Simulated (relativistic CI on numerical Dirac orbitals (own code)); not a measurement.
Radial Dirac CI calculation of Ac3+.

Command:

```sh
python run_levels.py task.json out
```

Input:

```
atom Ac  Z=89  charge=3  electrons=86
nucleus A=227  rms_radius_fm=5.6697
hamiltonian dirac-coulomb  breit=on  qed=on  c_scale=1
orbitals kli  potential=per-configuration
slater_scale 1
correlation none
mixing on
grid step=0.0125 r_max=64.9
scf mixing=2.5 start=green max_iterations=74 tolerance=2e-08 node_fill=0.05
configurations
  [Xe] 4f14 5d10 6s2 6p6
  [Xe] 4f14 5d10 6s2 6p5 6d
  [Xe] 4f14 5d10 6s2 6p4 6d2
end
```

Output:

```
SCF 1: [Xe] 4f14 5d10 6s2 6p6
 iter      energy (Ha)   residual   last orbital (Ha)
    1    -25706.707444   3.34e+00     -2.68322
    2    -23788.414570   2.96e+01     -0.50460
    3    -25685.570283   3.25e+00     -4.48675
    4    -25757.273718   1.27e+00     -2.59994
    5    -25759.828835   7.75e-01     -2.50942
    6    -25760.340355   5.97e-01     -2.30270
    7    -25760.961354   1.66e-01     -1.55474
    8    -25761.000698   1.31e-01     -1.51246
    9    -25761.050630   5.28e-03     -1.62614
   10    -25761.050066   6.87e-04     -1.62465
   11    -25761.050028   2.27e-04     -1.62342
   12    -25761.050035   1.56e-04     -1.62355
   13    -25761.050049   1.26e-06     -1.62371
   14    -25761.050049   1.04e-06     -1.62371
   15    -25761.050049   6.76e-08     -1.62371
   16    -25761.050049   1.20e-07     -1.62371
   17    -25761.050049   5.65e-09     -1.62371
SCF 2: [Xe] 4f14 5d10 6s2 6p5 6d
 iter      energy (Ha)   residual   last orbital (Ha)
    1    -25706.391539   3.33e+00     -1.53454
    2    -23770.298619   2.95e+01     -0.26229
    3    -25679.726099   3.32e+00     -3.32148
    4    -25756.392112   1.27e+00     -1.67953
    5    -25759.032760   7.77e-01     -1.58099
    6    -25759.532597   6.03e-01     -1.42295
    7    -25760.187037   1.51e-01     -0.88733
    8    -25760.208457   1.44e-01     -0.84393
    9    -25760.265871   1.31e-03     -0.91496
   10    -25760.265429   4.15e-03     -0.91415
   11    -25760.265874   1.63e-04     -0.91637
   12    -25760.265876   9.17e-06     -0.91661
   13    -25760.265875   5.23e-06     -0.91661
   14    -25760.265875   9.31e-07     -0.91661
   15    -25760.265875   2.75e-07     -0.91661
   16    -25760.265875   1.90e-07     -0.91661
   17    -25760.265875   1.12e-07     -0.91661
   18    -25760.265875   7.05e-08     -0.91661
   19    -25760.265875   4.44e-09     -0.91661
SCF 3: [Xe] 4f14 5d10 6s2 6p4 6d2
 iter      energy (Ha)   residual   last orbital (Ha)
    1    -25706.028311   3.30e+00     -1.53454
    2    -23782.513875   2.85e+01     -0.26486
    3    -25679.392577   3.31e+00     -3.32568
    4    -25755.554535   1.27e+00     -1.68296
    5    -25758.190774   7.71e-01     -1.58786
    6    -25758.683200   6.03e-01     -1.43656
    7    -25759.190853   3.21e-01     -0.82317
    8    -25759.384606   1.38e-01     -0.88659
    9    -25759.438245   1.16e-02     -0.93258
   10    -25759.439010   3.84e-03     -0.94745
   11    -25759.438806   1.16e-04     -0.94417
   12    -25759.438803   2.02e-05     -0.94412
   13    -25759.438801   5.70e-06     -0.94410
   14    -25759.438801   3.91e-06     -0.94410
   15    -25759.438801   1.21e-06     -0.94410
   16    -25759.438801   1.35e-07     -0.94410
   17    -25759.438801   6.92e-08     -0.94410
   18    -25759.438801   5.43e-08     -0.94410
   19    -25759.438801   6.08e-08     -0.94410
   20    -25759.438801   1.12e-08     -0.94410
orbital energies (Ha): 5s -10.5233  5p1/2 -8.5038  5p3/2 -6.9550  5d3/2 -4.0093  5d5/2 -3.7863  6s -2.4396  6p1/2 -1.8762  6p3/2 -1.6237
configuration averages (Ha): Dirac-Coulomb, Breit, QED
  6p6                         -25761.050049   33.277417   23.261122
  6p5 6d                      -25760.265875   33.275387   23.260924
  6p4 6d2                     -25759.438801   33.273216   23.260699
levels: no., configuration, term, J, E (cm-1), weight
   1 6p6                    1S   0                0.0  0.98
   2 6p5 6d                 3P*  0           146722.7  1.00
   3 6p5 6d                 3P*  1           150426.3  0.86
   4 6p5 6d                 3F*  4           156572.7  1.00
   5 6p5 6d                 3P*  2           156904.4  0.57
   6 6p5 6d                 3F*  3           157347.8  0.63
   7 6p5 6d                 1D*  2           161723.6  0.54
   8 6p5 6d                 3D*  3           166880.2  0.63
   9 6p5 6d                 3D*  1           185979.1  0.65
  10 6p5 6d                 3F*  2           214644.7  0.69
  11 6p5 6d                 3D*  2           219196.4  0.43
  12 6p5 6d                 1F*  3           221422.6  0.38
  13 6p5 6d                 1P*  1           241030.1  0.73
  14 6p4 6d2                5D   0           292528.8  0.56
lowest total energy -25704.555028 Ha
end: converged
```

Against the reference input this run has: SCF mixing 2.5. The reference run ends at -25704.555028 Ha with Breit and QED terms. The iteration limit was 74 against 150. The change (SCF mixing 2.5) leaves the energy and the levels as they were.

With so few configurations and no correlation, terms lie too far apart (by 10 to 50 % or more near neutrality), their order can be wrong, and levels of other configurations are missing.
